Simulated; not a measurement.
Geometry (Å), basis def2-TZVPD:
```xyz
3

Sb     0.73896     0.42056     0.25357
Br    -0.88859     1.06228    -1.43425
Br    -0.18818    -1.67510     1.06476
```

Output of a run of the program:

```
Functional definition: HSE06
integrals: 0.15 GiB planned
1427 factors; their error is unknown
integrals: 0.18 GiB planned
57 factors; integrals over basis functions are off by at most 1.7e-4 eV
mean field: 1.16 GiB planned
mean field evaluation 1: about -146604.4935 eV, gradient 3.2e1 eV
mean field evaluation 2: about -146588.9589 eV, gradient 7.9e1 eV
mean field evaluation 4: about -146607.7540 eV, gradient 4.5e0 eV
mean field evaluation 8: about -146607.8136 eV, gradient 3.0e-2 eV
mean field evaluation 16: about -146608.6067 eV, gradient 1.8e-4 eV
mean field -146608.60673357 eV, -5387.7669225760 hartree, gradient 1.3e-5 eV, S^2 0.000000; 0 other end points of the search recorded, 0 dependent functions left out
the calculation of the forces begins
reference -146608.60677760 eV, -5387.7669241938 hartree; 46, 46 occupied and 124, 124 virtual orbitals, 1427 factors
Total energy: -146608.60677760 eV, -5387.7669241938 hartree
Atom 0 at     0.738955     0.420563     0.253569 Å, force    -0.381010    -0.216845    -0.130742 eV/Å
Atom 1 at    -0.888587     1.062284    -1.434250 Å, force     0.245243    -0.105509     0.260673 eV/Å
Atom 2 at    -0.188177    -1.675105     1.064763 Å, force     0.135767     0.322354    -0.129931 eV/Å
Dipole moment:     0.445593     0.253601     0.152903 e Å
```

Q: Write an input that produces this run.

A: One answer among several that fit: 
Input:
```yaml
crystal:
  periodic: [false, false, false]
  atoms:
    - {symbol: Sb, position_ang: [0.73895523, 0.42056291, 0.25356927]}
    - {symbol: Br, position_ang: [-0.88858656, 1.06228439, -1.43424961]}
    - {symbol: Br, position_ang: [-0.18817678, -1.67510462, 1.06476296]}
basis:
  gaussian:
    orbitals: def2-TZVPD
hamiltonian:
  xc: {name: HSE06}
total_charge: 1
output: {forces: true}
```
